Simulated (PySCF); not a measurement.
These are B3LYP-D3(BJ)/def2-TZVP run with PySCF values and carry that method's errors. All species are isolated molecules in the gas phase. One relaxed conformer stands for a flexible species; it need not be the lowest. B3LYP has the VWN-RPA correlation part, as in Gaussian. Delta-SCF ions had no search for a lower state. Excitations are Tamm–Dancoff values on a coarser integration grid. The basis has no diffuse functions, so Rydberg states are missing or too high.

Reference species (SMILES): `C=NC=[SiH2]` (C–N–C–Si torsion 180°) (neutral, multiplicity 1).

| Item | Result |
|---|---|
| vertical ionisation energy (Delta-SCF) | 8.13 eV |
| S1 excitation (TDA) | 3.83 eV |
| HOMO | -6.01 eV |

After one change: the vertical ionisation energy (Delta-SCF) increases by 1.61 eV; the S1 excitation (TDA) goes up by 2.09 eV; the HOMO falls by 1.38 eV.

Q: What was changed between the two runs? The new species is one of these.
(A) `CN=C=[SiH2]`
(B) `C#C[SiH2]N`
(C) `C[SiH]=C=N`
(D) `C#CN[SiH3]`

A: B, `C#C[SiH2]N`
